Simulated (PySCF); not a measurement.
**Spin states and ions at one geometry of [Pb(NC)2]2+**

PySCF 2.14.0, RKS r2SCAN, Pb def2-SVP with ECP60, N def2-SVP, C def2-SVP; non-relativistic Hamiltonian with scalar-relativistic core potentials where named; density fitting; no spin-orbit coupling; singlets restricted, open shells unrestricted. The geometry is relaxed for charge +2, singlet, vacuum:

```xyz
5

Pb    0.0000    0.0000    0.0000
N     0.0000    0.0000    2.3932
C     0.0000    0.0000    3.5761
N     0.0000    0.0000   -2.3932
C     0.0000    0.0000   -3.5761
```

Energies count from the relaxed state; an electron taken off or put on is at rest in vacuum. Charges and spins are Mulliken's.

```csv
state,energy (eV),spin squared,charge on Pb1 (e),spin on Pb1 (e),dipole about the centre of mass (D)
"charge +2, singlet, vacuum",0.00,0.00,1.63,0.00,0.00
"charge +3, doublet, vacuum",20.25,1.56,1.85,-0.18,0.00
"charge +1, doublet, vacuum",-15.61,0.76,1.38,0.01,0.00
```

What does the state charge +2, triplet, vacuum give?

energy (eV) -1.56, spin squared 2.08, charge on Pb1 (e) 1.57, spin on Pb1 (e) 0.03, dipole about the centre of mass (D) 0.00.

With an electron taken off (doublet) the charges change, summed by element, by Pb +0.22 e, N +0.21 e, C +0.57 e. The vertical ionisation energy is 20.25 eV, against −ε(HOMO) = 18.82 eV of the relaxed state. The level lies 1.4 eV too high, as is usual for semilocal functionals and global hybrids, which keep a self-interaction error.

With an electron put on (doublet) the charges change, summed by element, by Pb -0.25 e, N -0.19 e, C -0.56 e. The vertical electron affinity is 15.61 eV, against −ε(LUMO) = 18.29 eV of the relaxed state.

Open shells may have lower solutions than those found. Strongly mixed with higher spins, so no pure states, and their order against close states isn't settled: charge +3, doublet, vacuum. A restricted singlet can lie too high where a spin-broken solution exists, which wasn't tested: charge +2, singlet, vacuum.

The relaxed state isn't the lowest spin state tried at its geometry. No frequency check is given that shows the relaxed geometry to be a minimum. The gap of the closed shell is small, and it wasn't tested for a lower spin-broken solution at this geometry.

Cost: 5 timed runs behind this (inputs of 5 atoms) took 3.3 to 51 s of wall time each (median 5 s), on 2 threads of Arm Neoverse V1. The hosts were shared with other jobs, which can slow a run.
